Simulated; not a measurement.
Reactions of C2H7BrSi, SMILES `C[SiH2]CBr`.

Computed with an electronic-structure code on PBE0-D4/def2-TZVP structures; ΔE is electronic, products minus reactants. CCSD(T)/CBS is the MP2 limit (def2-TZVPP, def2-QZVPP) plus CCSD(T) − MP2 in def2-TZVPP, frozen cores. This one scheme is used for every species. DFT in def2-TZVPP. For As, Br, Ga outer-core shells are correlated without core-valence functions, which leaves a few kJ/mol of doubt a bond. Scalar relativity is left out up to krypton. One conformer a species, not always the lowest.

| reaction | ωB97X-V (eV) | PBE0-D4 (eV) | CCSD(T)/CBS(def2) (eV) |
| --- | --- | --- | --- |
| `C[SiH2]CBr` + H–F → `C[SiH2]CF` + HBr | 0.45 | 0.53 | 0.63 |
| `C[SiH2]CBr` + `N=COCN` → `N=C[SiH2]CBr` + `COCN` | 0.82 | 0.88 | 0.78 |
| `C[SiH2]CBr` + `[CH3][Ga]([NH2])[CH2]F` → `FC[SiH2]CBr` + `[CH3][Ga]([CH3])[NH2]` | 0.02 | 0.03 | 0.01 |
| `C[SiH2]CBr` + CH₃OH → `CO[SiH2]C` + `CBr` | -1.00 | -0.92 | -0.97 |
| `C[SiH2]CBr` + `[AsH3]` → `C[SiH2]C[AsH2]` + HBr | -0.27 | -0.29 | -0.29 |

Largest T1 diagnostic: 0.013, for `N=COCN`.

Wall-clock times of runs on species here: CCSD(T)/def2-QZVPP single point (5 runs), 0.75 s to 2.5 min each. They ran on 2 threads of AMD EPYC 7R13 (where recorded), plus one NVIDIA H100 GPU for one of the runs. Some shared hosts and GPUs; development build.
